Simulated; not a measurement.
Gas-phase electronic energies from the program, PBE0-D4/def2-TZVP geometries. CCSD(T)/CBS is the MP2 limit (def2-TZVPP, def2-QZVPP) plus CCSD(T) − MP2 in def2-TZVPP, frozen cores. DFT in def2-TZVPP. One conformer a species, not always the lowest.

Consider the cleavage of the Si–Si bond: `[SiH3][SiH]1[CH2][AlH]1` + `C=C[Si](N)(O)Cl` → `C=C[Si](N)(Cl)O[SiH3]` + `[CH2]1[AlH][SiH2]1`.

| level | ΔE (kJ/mol) |
| --- | --- |
| PBE-D4 | -64.7 |
| PBE0-D4 | -74.0 |

What does CCSD(T)/CBS give? (Best estimate.)

Computed: -91.3 kJ/mol. The listed levels differ from it by 26.6, 17.3 kJ/mol.

Largest T1 diagnostic among the species: 0.014.

From PBE to PBE0 (25 % exact exchange), in def2-TZVPP and without D4, ΔE moves by −9.2 kJ/mol. In def2-TZVPP, CCSD(T) changes the Hartree–Fock value by +30.6 kJ/mol (the triples alone add +5.0 kJ/mol) and MP2 changes it by +25.9 kJ/mol.

CCSD(T)/CBS has its own doubt, a few kJ/mol and more with outer-core shells, so smaller differences from it don't rank the levels.

Wall times of runs on species here: PBE0-D4/def2-TZVP vibrational analysis (2 runs), 74 s to 3.8 min each. They ran on 2 threads of AMD EPYC 7B13 or Arm Neoverse V1. Shared hosts; development build.
